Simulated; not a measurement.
Reaction (formal loss of a carbene): `COB(C)[SiH3]` → `[CH2]` (triplet) + `CB(O)[SiH3]`

Calculated with an electronic-structure code (gas phase, PBE0-D4/def2-TZVP geometries, no zero-point term in ΔE). CBS: MP2 limit from def2 TZ/QZ plus the TZ coupled-cluster correction, frozen cores. This one scheme is used for every species. Functionals use def2-TZVPP. Triplets are unrestricted, without spin–orbit coupling. One conformer a species, not always the lowest.

Question: Is it downhill or uphill in electronic energy at CCSD(T)/CBS, and by how much? (An estimate is asked.)

Answer: Computed: Uphill: ΔE = +382.4 kJ/mol.

Question: What do these levels give: revPBE-D4, BLYP-D4, B97M-V, PBE0-D4, ωB97M-V, revPBE, r2SCAN0, BHLYP, CAM-B3LYP, HF/def2-TZVPP, MP2/def2-TZVPP, MP2/def2-QZVPP? (An estimate is asked.)

Answer: The calculation gave: revPBE-D4 379.0, BLYP-D4 383.1, B97M-V 384.9, PBE0-D4 381.3, ωB97M-V 386.5, revPBE 358.4, r2SCAN0 354.2, BHLYP 360.8, CAM-B3LYP 379.2, HF/def2-TZVPP 241.3, MP2/def2-TZVPP 380.8, MP2/def2-QZVPP 386.4 kJ/mol.

Question: What do rigid-rotor, harmonic-oscillator terms from PBE0-D4/def2-TZVP frequencies (298.15 K, 1 bar) make of the CCSD(T)/CBS value? (Best estimate.)

Answer: Computed: ΔZPE = -27.5 kJ/mol, ΔH = +360.5 kJ/mol, ΔS = 157 J/(mol·K), ΔG = +313.6 kJ/mol. Open shells count their whole term as degenerate.

Largest T1 diagnostic among the species: 0.014.

Leaving LDA and LC-ωPBE aside and taking each functional with its dispersion term where it has one, the values, not all of them listed here, spread over 40.2 kJ/mol, from r2SCAN0-D4 to ωB97X-V. LDA lies +74.4 kJ/mol from PBE without D4. From r2SCAN to r2SCAN0 (25 % exact exchange), in def2-TZVPP and without D4, ΔE moves by −5.7 kJ/mol.

Wall times of runs on species here (3 to 14 atoms): revPBE-D4/def2-TZVPP single point (3 runs), 0.46 to 2.8 s each; PBE0-D4/def2-TZVPP single point (3 runs), 0.5 to 3.8 s each; wB97M-V/def2-TZVPP single point (3 runs), 1.6 to 16 s each; CCSD(T)/def2-TZVPP single point (3 runs), 1 s to 4.9 min each. They ran on 2 to 4 threads of various AMD EPYC and Intel Xeon processors. The hosts were shared, so the times are rough. The program was a development build.
